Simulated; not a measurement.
The input (input.yaml):

```yaml
crystal:
  lattice:
    - [9.864, 0.0, 0.0]
    - [-4.932, 8.542475, 0.0]
    - [0.0, 0.0, 13.0]
  atoms:
    - { symbol: C, position: [0.0, 0.0, 0.07692308] }
    - { symbol: C, position: [0.16666666, 0.08333333, 0.07692308] }
    - { symbol: C, position: [-1.0e-08, 0.24999999, 0.07692308] }
    - { symbol: C, position: [0.16666666, 0.33333332, 0.07692308] }
    - { symbol: C, position: [-1.0e-08, 0.49999998, 0.07692308] }
    - { symbol: C, position: [0.16666665, 0.5833333, 0.07692308] }
    - { symbol: C, position: [-2.0e-08, 0.74999996, 0.07692308] }
    - { symbol: C, position: [0.16666665, 0.83333329, 0.07692308] }
    - { symbol: C, position: [0.25, 0.0, 0.07692308] }
    - { symbol: C, position: [0.41666666, 0.08333333, 0.07692308] }
    - { symbol: C, position: [0.24999999, 0.24999999, 0.07692308] }
    - { symbol: C, position: [0.41666666, 0.33333332, 0.07692308] }
    - { symbol: C, position: [0.24999999, 0.49999998, 0.07692308] }
    - { symbol: C, position: [0.41666665, 0.5833333, 0.07692308] }
    - { symbol: C, position: [0.24999998, 0.74999996, 0.07692308] }
    - { symbol: C, position: [0.41666665, 0.83333329, 0.07692308] }
    - { symbol: C, position: [0.5, 0.0, 0.07692308] }
    - { symbol: C, position: [0.66666666, 0.08333333, 0.07692308] }
    - { symbol: C, position: [0.49999999, 0.24999999, 0.07692308] }
    - { symbol: C, position: [0.66666666, 0.33333332, 0.07692308] }
    - { symbol: C, position: [0.49999999, 0.49999998, 0.07692308] }
    - { symbol: C, position: [0.66666665, 0.5833333, 0.07692308] }
    - { symbol: C, position: [0.49999998, 0.74999996, 0.07692308] }
    - { symbol: C, position: [0.66666665, 0.83333329, 0.07692308] }
    - { symbol: C, position: [0.75, 0.0, 0.07692308] }
    - { symbol: C, position: [0.91666666, 0.08333333, 0.07692308] }
    - { symbol: C, position: [0.74999999, 0.24999999, 0.07692308] }
    - { symbol: C, position: [0.91666666, 0.33333332, 0.07692308] }
    - { symbol: C, position: [0.74999999, 0.49999998, 0.07692308] }
    - { symbol: C, position: [0.91666665, 0.5833333, 0.07692308] }
    - { symbol: C, position: [0.74999998, 0.74999996, 0.07692308] }
    - { symbol: C, position: [0.91666665, 0.83333329, 0.07692308] }
    - { symbol: C, position: [0.52777777, 0.38888887, 0.17076923], spin: 1.0 }
magnetization:
  spin_polarized: true
basis:
  ecutwfc: 420.0
kpoints:
  mp_grid: { grid: [2, 2, 1] }
hamiltonian:
  xc: pbe
  dispersion: d3bj
scf:
  occupations: { method: gaussian, width: 0.05 }
  lower_state_search: "off"
relax:
  f_tol: 0.03
  max_steps: 60
  adjacent_minimum: "off"
```

Launched with:

```bash
$ dft run input.yaml --threads 4 --pin off --max-ram 10240MiB --backend cpu --events-out ev --progress --plain --runs-dir out
```

Hardware: 4 threads of Intel(R) Xeon(R) 6975P-C (Granite Rapids), with other jobs on the host.

Q: Roughly how long does this run take, and how much memory?

A: 86 s, with a peak of 2.5 GiB, for 11 ionic steps.
